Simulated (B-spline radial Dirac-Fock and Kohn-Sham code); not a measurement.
X-ray scattering factor of Th⁴¹⁺

System: Th⁴¹⁺ in the configuration 1s2 2s2 2p6 3s2 3p6 3d10 4s2 4p6 4d10 4f3.

Input of the calculation (task.json; shells as n, l, electrons):

```json
{"items": [{
  "Z": 90,
  "q": 41,
  "cfg": [[1, 0, 2], [2, 0, 2], [2, 1, 6], [3, 0, 2], [3, 1, 6], [3, 2, 10], [4, 0, 2], [4, 1, 6], [4, 2, 10], [4, 3, 3]],
  "A": 232,
  "rrms": 5.7848,
  "do": ["scatter"],
  "s": [0.0, 0.05, 0.1, 0.15, 0.2, 0.25, 0.3, 0.35, 0.4, 0.45, 0.5, 0.6, 0.7, 0.8, 0.9, 1.0, 1.1, 1.2, 1.4, 1.6, 1.8, 2.0, 2.5, 3.0, 3.5, 4.0, 5.0, 6.0],
  "pz": [0, 0.1, 0.2, 0.3, 0.4, 0.5, 0.6, 0.8, 1.0, 1.2, 1.4, 1.6, 1.8, 2.0, 2.5, 3.0, 4.0, 5.0, 7.0, 10.0, 15.0, 20.0, 30.0, 40.0, 60.0, 100.0],
  "hv_scatter": [1000, 2000, 20000, 30000, 50000, 200000, 500000, 1000000]
}]}
```

Command: `python xray_run.py task.json out`

The computed values come from a radial atomic solver: Dirac-Fock densities. f₀ is the Fourier transform of the spherical electron density, S the Waller-Hartree incoherent function, and s = sin θ/λ. The electron scattering factor follows from the Mott-Bethe formula f_e = 0.023934 Å⁻¹·(Z − f₀)/s².

| s (Å⁻¹) | f₀ | S | f_e (Å) |
| --- | --- | --- | --- |
| 0 | 49.000 | 0.000 | – |
| 0.05 | 48.943 | 0.044 | 393.061 |
| 0.1 | 48.773 | 0.175 | 98.672 |
| 0.15 | 48.493 | 0.391 | 44.153 |
| 0.2 | 48.103 | 0.689 | 25.069 |
| 0.25 | 47.610 | 1.065 | 16.233 |
| 0.3 | 47.018 | 1.511 | 11.430 |
| 0.35 | 46.332 | 2.022 | 8.532 |
| 0.4 | 45.561 | 2.592 | 6.648 |
| 0.45 | 44.711 | 3.211 | 5.353 |
| 0.5 | 43.790 | 3.873 | 4.424 |
| 0.6 | 41.772 | 5.294 | 3.206 |
| 0.7 | 39.579 | 6.797 | 2.463 |
| 0.8 | 37.282 | 8.333 | 1.972 |
| 0.9 | 34.950 | 9.863 | 1.627 |
| 1 | 32.644 | 11.361 | 1.373 |
| 1.1 | 30.418 | 12.811 | 1.179 |
| 1.2 | 28.313 | 14.205 | 1.025 |
| 1.4 | 24.572 | 16.824 | 0.799 |
| 1.6 | 21.536 | 19.236 | 0.640 |
| 1.8 | 19.175 | 21.463 | 0.523 |
| 2 | 17.377 | 23.513 | 0.435 |
| 2.5 | 14.393 | 27.852 | 0.290 |
| 3 | 12.234 | 31.149 | 0.207 |
| 3.5 | 10.255 | 33.672 | 0.156 |
| 4 | 8.502 | 35.684 | 0.122 |
| 5 | 6.121 | 38.757 | 0.080 |
| 6 | 4.973 | 41.007 | 0.057 |

f₀ starts at the number of electrons, 49, and has fallen to half at s ≈ 1.40 Å⁻¹. The sum of ⟨r²⟩ over the electrons is 3.085 bohr². For an ion f_e diverges as s goes to zero, because of the net charge.
